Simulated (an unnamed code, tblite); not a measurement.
Removing an electron: cis-Ni(CN)2(CO)2 (NiC4N2O2). Total charge 0; singlet. Geometry: PBE0-D4/def2-SVP. The unnamed code, gas phase; energy differences of separate SCF runs; the oxidised species was run as a doublet alone.

```csv
atom,x (Å),y (Å),z (Å)
Ni1,0.055,0.078,0.068
C2,-1.499,-0.904,0.140
N3,-2.498,-1.485,0.267
C4,0.337,-0.735,-1.559
N5,0.594,-1.201,-2.592
C6,1.639,0.938,-0.235
O7,2.619,1.439,-0.474
C8,-0.445,0.746,1.693
O9,-0.803,1.124,2.692
```

The xTB rows come from tblite. HOMO above LUMO, or a gap near zero within one spin, warns that the state may not be the lowest or that an electron is smeared out.

```csv
level,−HOMO (eV),vertical IE (eV),−LUMO (eV),HOMO–LUMO gap (eV)
GFN1-xTB,12.79,15.87,10.43,2.36
PBE0-D4/def2-TZVP,9.11,11.05,3.87,5.25
```

Task: Estimate the rows for GFN2-xTB, PBE-D4/def2-TZVP.

Result: 
| level | −HOMO (eV) | vertical IE (eV) | −LUMO (eV) | HOMO–LUMO gap (eV) | remarks |
| --- | --- | --- | --- | --- | --- |
| GFN2-xTB | 11.74 | 14.59 | 9.96 | 1.78 | – |
| PBE-D4/def2-TZVP | 7.78 | 10.72 | 4.67 | 3.11 | gap within one spin near zero (+1 doublet) |

Run but left out: HF/def2-SVP, MP2/def2-SVP, CCSD/def2-SVP, CCSD(T)/def2-SVP (singlet: restricted singlet, unstable towards broken spin symmetry).  Raw xTB energy differences between charge states are shifted by several eV; the methods need an empirical correction for them.

Wall time of the runs with 9 atoms in the input: PBE-D4/def2-TZVP single point in the unnamed code (2 runs), 8 to 38 s each on 4 threads; PBE0-D4/def2-TZVP single point in the unnamed code (2 runs), 18 to 87 s each on 4 threads. They ran on Arm Neoverse N1. The times give a sense of scale, and aren't a controlled comparison. The hosts were shared, so the times are rough. The unnamed code was a development build.
